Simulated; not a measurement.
Q: All-electron calculation, non-relativistic Kohn-Sham, LDA (Slater exchange, VWN5 correlation), spin-polarised, spherical densities, point nucleus; open shells are filled with parallel spins first (spin-orbit coupling, left out, can overturn this in heavy ions). Program: a radial shooting solver on a logarithmic mesh with Libxc functionals. Response by self-consistent Sternheimer equations with the Hartree and adiabatic LDA kernel. For heavy and open-shell atoms this level of theory can miss by tens of per cent. Rank Gd, Sr, Cf3+, Ti, Ta, Au3+, Fr3+ (NIST ground configurations) by static dipole polarisability, largest first.

A: Sr 188.5, Gd 168.4, Ta 101.3, Ti 97.91, Fr3+ 12.21, Cf3+ 7.356, Au3+ 5.514 bohr^3.

Timing: 7 timed runs behind this needed 0.54 to 3.1 s of wall time each (median 1.5 s), on one thread (processor not recorded).
